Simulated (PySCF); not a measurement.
C₄H₁₀OSi, SMILES CC1([SiH2]O)CC1.

Coordinates come from a B3LYP-D3(BJ)/def2-SVP optimisation. The structure was generated by enumeration, and PubChem lists no compound with its InChIKey, so it may never have been made. The values are those of a single conformer.

Two levels are set side by side: TDA-PBE/def2-SVPD (PySCF) and TDA-ωB97X/def2-SVPD (PySCF). Vertical, same geometry. The lowest singlet is HOMO→LUMO 99 % with PBE and HOMO→LUMO 71 % with the other functional; states are paired by order. Differences are taken from unrounded values.

| quantity | TDA-PBE |
|---|---|
| lowest singlet excitation (eV) | 5.94 |
| lowest triplet excitation (TDA) (eV) | 5.78 |

**Question.** These are the TDA-PBE values. What does TDA-ωB97X give? (Estimate from the structure and the level; the computed values follow.)

**Answer.** 
| quantity | TDA-ωB97X | TDA-PBE minus TDA-ωB97X |
|---|---|---|
| lowest singlet excitation (eV) | 7.37 | -1.42 |
| lowest triplet excitation (TDA) (eV) | 7.13 | -1.35 |

Functionals without exact exchange tend to place singlet excitations lower, as here. Differences between two approximate levels are no errors against the true value.

Rough cost on one machine, each run with all the roots and properties that it gave: TDA-ωB97X against TDA-PBE about 6 times.
